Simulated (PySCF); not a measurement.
Cartesian coordinates in Å; atom numbers follow the order of the lines, from 1:
```xyz
16

C    -0.608    1.000   -1.297
C    -0.349   -0.237   -0.439
Si   -1.626   -0.371    0.995
C     1.037   -0.210    0.127
C     1.416    0.961    0.824
N     1.697    1.922    1.382
C     1.884   -1.234    0.011
F     3.110   -1.233    0.549
H    -0.491    1.909   -0.710
H     0.087    1.044   -2.135
H    -1.620    0.977   -1.695
H    -0.433   -1.128   -1.069
H    -2.946   -0.473    0.374
H    -1.525    0.822    1.829
H    -1.307   -1.583    1.751
H     1.666   -2.156   -0.509
```

[PySCF 2.14: PBE0/pcSseg-1 with gauge-including orbitals; coordinates at the GFN2-xTB level; one conformer; no relativistic terms; no solvent model; averaged over atoms made equivalent by symmetry, fast rotation or ring inversion]

Shifts are taken against calculated references (same method and geometry level): ¹³C (186.93 ppm) against TMS.

Do the ¹³C shifts follow the atomic charges (in e)? Tabulate both.

Results:


| atoms | hybridisation | δ (ppm) | σ para (ppm) | Hirshfeld | IAO | Mulliken | ESP-fitted |
| --- | --- | --- | --- | --- | --- | --- | --- |
| C7 | sp2 | 167.2 | -226 | +0.07 | +0.17 | +0.39 | +0.13 |
| C5 | sp | 117.6 | -190 | +0.08 | +0.14 | +0.18 | +0.54 |
| C4 | sp2 | 108.9 | -187 | -0.01 | -0.09 | -0.36 | -0.33 |
| C2 | sp3 | 20.9 | -82 | -0.10 | -0.35 | -0.48 | -0.00 |
| C1 | sp3 | 18.8 | -79 | -0.12 | -0.42 | -0.21 | -0.45 |

Correlation coefficients of δ with charge over these carbons: Hirshfeld +0.94, IAO +0.96, Mulliken +0.78, ESP-fitted +0.50; with the paramagnetic shielding -0.99. With so few points, grouped by hybridisation, these coefficients are fragile. Charge is one influence among several: hybridisation and low-lying excitations act through the paramagnetic term.

Shifts are as computed. Against solution values, carbons near 30 ppm lie about +3 ppm off and those near 130 ppm about +5 ppm. Of 1211 compounds with measured shifts, 218 miss one by over three times the rms of a fit or turn the order of signals round; such compounds aren't used in these exercises.

Cost: the PBE0/pcSseg-1 NMR shielding run behind this (16 atoms in its input) took 30 s on one thread of Arm Neoverse V1, with a peak memory of 0.88 GiB. The host was shared, so the time is rough.
